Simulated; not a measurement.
`C[O][SnH]([SH])[Cl]` + H₂ → `[SH][SnH2][Cl]` + CH₃OH  (hydrogenolysis of the Sn–O bond)

Gas-phase electronic energies from the program, PBE0-D4/def2-TZVP geometries. CCSD(T)/CBS is the MP2 limit (def2-TZVPP, def2-QZVPP) plus CCSD(T) − MP2 in def2-TZVPP, frozen cores. This one scheme is used for every species. Functionals use def2-TZVPP. Elements past krypton have def2 core potentials. For Sn outer-core shells are correlated without core-valence functions, which leaves a few kJ/mol of doubt a bond. Each species was taken in one conformer, which may not be the lowest.

`C[O][SnH]([SH])[Cl]`:

```xyz
10

C     0.031   -1.504    0.746
O    -0.903   -0.917   -0.132
Sn   -0.575    0.840   -0.899
S    -0.065    2.414    0.819
Cl    1.364    0.659   -2.173
H     0.968   -1.756    0.235
H     0.263   -0.854    1.600
H    -0.408   -2.427    1.131
H    -1.923    1.195   -1.859
H     1.247    2.350    0.532
```

H₂:

Z-matrix (Å, degrees):
```
H
H 1 0.746
```

`[SH][SnH2][Cl]`:

Cartesian coordinates in Å:
```
S 1.384 -1.163 -0.627
Sn -0.076 0.473 0.310
Cl -1.870 -0.609 1.335
H 0.556 -1.429 -1.651
H -0.770 1.443 -0.900
H 0.776 1.284 1.533
```

CH₃OH:

Z-matrix (Å, degrees):
```
C
O 1 1.409
H 1 1.097 2 112.4
H 1 1.090 2 107.0 3 -118.5
H 1 1.097 2 112.4 3 123.0
H 2 0.959 1 108.5 3 -61.6
```

```csv
species,PBE0-D4 energy (Eh)
`C[O][SnH]([SH])[Cl]`,-1188.77401
H₂,-1.16855
`[SH][SnH2][Cl]`,-1074.30119
CH₃OH,-115.64111
```

(1) Work out ΔE.

Largest T1 diagnostic among the species: 0.013.

Answers

(1) ΔE = (-1074.30119) + (-115.64111) − (-1188.77401) − (-1.16855) = 0.00026 Eh = +0.7 kJ/mol. CCSD(T)/CBS gives +14.5 kJ/mol.

From BLYP to BHLYP (50 % exact exchange), in def2-TZVPP and without D4, ΔE moves by −12.3 kJ/mol. The D4 term adds +13.3 kJ/mol with B3LYP and +7.6 kJ/mol with PBE0; it sums over pairs of atoms, weighted by their polarisabilities, and B3LYP, whose exchange is more repulsive, gets the larger term.

B3LYP here is the variant with VWN-RPA as its local correlation; programs differ in this.

Wall-clock times of runs on species here (2 to 10 atoms): PBE0-D4/def2-TZVPP single point (4 runs), 0.05 to 2.8 s each on 2 to 4 threads; PBE0-D4/def2-TZVP relaxation (4 runs), 0.15 to 37 s each on 2 to 4 threads; MP2/def2-QZVPP single point (2 runs), 10 to 18 s each on 2 to 4 threads; CCSD(T)/def2-TZVPP single point (4 runs), 0.1 to 86 s each on 2 to 4 threads; CCSD(T)/def2-QZVPP single point (2 runs), 0.15 to 87 s each on 2 threads; PBE0-D4/def2-TZVP vibrational analysis (4 runs), 0.15 s to 2.4 min each on 2 to 4 threads. The processor wasn't recorded. The program was a development build.
